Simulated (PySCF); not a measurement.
HgI2 (SMILES [I][Hg][I]), singlet, geometry from GFN2-xTB (such geometries of metal compounds can be far from the true shape) (core potentials on Hg, I). Base run: R2SCAN/def2-SV(P) (PySCF).

The PySCF input:
```python
from pyscf import gto, scf, dft

mol = gto.Mole()
mol.atom = '''
    Hg    0.000000    0.000000    0.000000
    I     0.000000    0.000000    2.591459
    I    -0.000000   -0.000000   -2.591459
'''
mol.basis = 'def2-sv(p)'
mol.ecp = {'Hg': 'def2-sv(p)', 'I': 'def2-sv(p)'}
mol.charge = 0
mol.spin = 0
mol.verbose = 4
mol.build()

mf = dft.RKS(mol)
mf.xc = 'r2scan'
mf.kernel()
```

Each row names what was changed in the base input (with any setting that the change needs).

```tsv
change	ΔE vs base (kcal/mol)	<S^2>	SCF cycles	outcome
base	0.000	0.000	10	converged
charge = 0; multiplicity = 5; reference = restricted open-shell	206.0	6.000	21	converged
charge = -1; multiplicity = 2	-24.26	0.752	10	converged
charge = 1; multiplicity = 4; reference = restricted open-shell	290.2	3.750	11	converged
charge = 1; multiplicity = 4	289.3	3.756	11	converged
charge = 1; multiplicity = 2; reference = restricted open-shell	-	-	50	not converged
charge = 1; multiplicity = 2	216.9	0.752	12	converged
charge = 0; multiplicity = 3	74.1	2.004	12	converged
charge = 0; multiplicity = 5	-	-	50	not converged
reference = unrestricted	0.000	0.000	10	converged
charge = 2; multiplicity = 1	-	-	50	not converged
```

Open shells are given as the SCF converged; they aren't shown to be the lowest states, and a large step between rows can be another state.

All states are at the same geometry, so the differences are vertical. Another spin state of an ion may lie lower. Anions depend strongly on diffuse functions, and one that lies above the neutral species isn't bound at this level. A row whose <S^2> is well above S(S+1) is a mixture of spin states.
